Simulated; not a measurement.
Starting geometry of a relaxation: OSe, multiplicity 3; pre-relaxed with PBE0/def2-TZVP. The geometry shown is the pre-relaxed one.

```xyz
2

Se     0.8162    -0.0039    -0.0196
O     -0.8162     0.0039     0.0196
```
Charge 0, spin multiplicity 3.

The numbers are results of frozen-core CCSD(T)/def2-TZVP, unrestricted as run, not measurements.

The run did not converge; its last values are not results. Cause: geometry relaxation stalled after 39 steps at max|allowed force component| = 3.42e-1 eV/Å: a line search along the steepest descent rejected every trial down to a displacement of 4.8e-6 Å, where the energy changed by +1.77e-5 eV against the -3.27e-6 eV the forces predict: the computed energy disagrees with the forces at that scale.

It made 39 energy evaluations.
